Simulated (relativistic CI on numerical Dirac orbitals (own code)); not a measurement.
**Line list: Forbidden lines, Fr⁷⁺**

Computed by Dirac-Coulomb-Breit CI, separate exchange-only KLI orbitals for each configuration, model QED (radiative potential, 1s self-energy scaled to tabulated hydrogen-like ionisation energies), unscaled Slater integrals (own radial code, finite nucleus).

Configuration list (outside the closed core [Xe] 4f14): 5d10.6s2, 5d10.6s.6p, 5d10.6s.6d, 5d10.6s.5f, 5d10.6s.6f, 5d9.6s2.5f, 5d10.6p.6d, 5d10.6s.6g, 5d10.6s.7s, 5d9.6s2.6p, 5d10.6s.7p, 5d10.5f.6d, 5d9.6s2.5g, 5d10.6s.7d, 5d10.5g.6p, 5d10.6s.8s, 5d10.6s.5g, 5d10.6s.8p, 5d10.6p.6g, 5d9.6s2.6d, 5d10.6s.8d, 5d10.6p2, 5d9.5f.6p2, 5d10.5f2, 5d9.5f3, 5d10.6d2, 5d9.5f.6d2, 5d10.5f.6p, 5d9.5f2.6p, 5d10.6f2, 5d9.5f.6f2, 5d10.5g2, 5d9.5f.5g2. Double excitations out of closed p, d and f shells are left out; levels of such configurations are missing from the list, as are those of other unlisted configurations, and high levels can miss mixing partners. These lack a partner that the ground configuration has and come out too high: 5d9.6s2.6p, 5d9.6s2.5g, 5d9.6s2.6d.

| λ vac (Å) | Lower | Upper | Type | A (s⁻¹) | gf | Branching (%) |
| --- | --- | --- | --- | --- | --- | --- |
| 274.14 | 5d10.6s.6p 3P°_2 [4] | 5d10.6p.6d 3F°_4 [53] | E2 | 3.21e+06 | 3.25e-04 | 2.4 |
| 499.45 | 5d10.6s.6p 3P°_1 [3] | 5d10.6s.5f 1F°_3 [12] | E2 | 7.54e+03 | 1.97e-06 | 11.3 |
| 509.17 | 5d10.6s.6p 3P°_0 [2] | 5d10.6s.5f 3F°_2 [7] | E2 | 3.45e+04 | 6.70e-06 | 57.6 |
| 517.10 | 5d10.5f.6p 3G_4 [24] | 5d10.5f2 1I_6 [101] | E2 | 2.51e+04 | 1.31e-05 | 30.5 |
| 530.12 | 5d10.6s.6p 3P°_1 [3] | 5d10.6s.5f 3F°_3 [8] | E2 | 3.64e+04 | 1.07e-05 | 87.6 |
| 532.05 | 5d10.6s.6p 3P°_1 [3] | 5d10.6s.5f 3F°_2 [7] | E2 | 2.41e+04 | 5.10e-06 | 40.2 |
| 562.23 | 5d10.5f.6p 3G_4 [24] | 5d10.5f2 3H_6 [89] | E2 | 6.37e+03 | 3.92e-06 | 23.0 |
| 566.91 | 5d10.5f.6p 3G_4 [24] | 5d10.5f2 3H_5 [87] | E2 | 2.74e+04 | 1.45e-05 | 42.0 |
| 567.30 | 5d10.5f.6p 3D_3 [25] | 5d10.5f2 3H_5 [87] | E2 | 1.15e+04 | 6.13e-06 | 17.7 |
| 717.30 | 5d10.6s.6p 3P°_2 [4] | 5d10.6s.5f 3F°_4 [9] | E2 | 1.49e+04 | 1.04e-05 | 100.0 |
| 723.34 | 5d10.6s.6p 3P°_2 [4] | 5d10.6s.5f 3F°_3 [8] | E2 | 4.72e+03 | 2.59e-06 | 11.4 |
| 753.08 | 5d10.5f.6p 1G_4 [46] | 5d10.5f2 1I_6 [101] | E2 | 1.66e+04 | 1.83e-05 | 20.1 |
| 776.03 | 5d10.5f.6p 1F_3 [38] | 5d10.5f2 3H_5 [87] | E2 | 4.33e+03 | 4.30e-06 | 6.6 |
| 782.80 | 5d10.5f.6p 3F_4 [41] | 5d10.5f2 3H_6 [89] | E2 | 8.18e+03 | 9.77e-06 | 29.6 |
| 790.79 | 5d10.5f.6p 3G_5 [42] | 5d10.5f2 3H_6 [89] | E2 | 8.55e+03 | 1.04e-05 | 30.9 |
| 792.50 | 5d10.6s.6p 1P°_1 [5] | 5d10.6s.5f 1F°_3 [12] | E2 | 7.54e+03 | 4.97e-06 | 11.3 |
| 829.63 | 5d10.5f.6p 3D_3 [44] | 5d10.5f2 3H_5 [87] | E2 | 1.74e+03 | 1.97e-06 | 2.7 |
| 1699.7 | 5d10.6s.6p 3P°_0 [2] | 5d10.6s.6p 3P°_2 [4] | E2 | 8.92e+01 | 1.93e-07 | 5.6 |
| 1984.5 | 5d10.6s.6p 3P°_1 [3] | 5d10.6s.6p 3P°_2 [4] | E2 | 8.06e+01 | 2.38e-07 | 5.1 |
| 1984.5 | 5d10.6s.6p 3P°_1 [3] | 5d10.6s.6p 3P°_2 [4] | M1 | 1.41e+03 | 4.17e-06 | 89.3 |

Terms are leading LS components. Brackets give the number of a level in order of energy, since labels repeat. The list gives strong lines, with weight on those to low levels, among the lowest 193 of 5412 levels, so that lines to higher ones, which can be the strongest, are missing. Levels whose partners in the same complex of configurations lie outside the list can be far off, and so can their lines. Rates are taken at the computed energies, electric ones in the length gauge.

At this charge configurations can still be misplaced by up to about 7 % of their energy. Levels and lines within the n = 5 or 6 shells can be off by up to 10 % or somewhat more, and those that change n by about 2 %, since core polarisation is missing. Levels that differ in their count of f electrons can be misplaced by several ten thousand cm⁻¹, since the correlation energy of f electrons is missing or only estimated; rates across such gaps can be off by orders of magnitude.

LS names give the leading component of a level, which can be under half, so a name can repeat, a term be missing and a line seem to break the LS rules.

The run behind this took 9.8 s (wall time) on one thread of AMD EPYC 7R43 (Zen 3). The host was shared with other jobs.
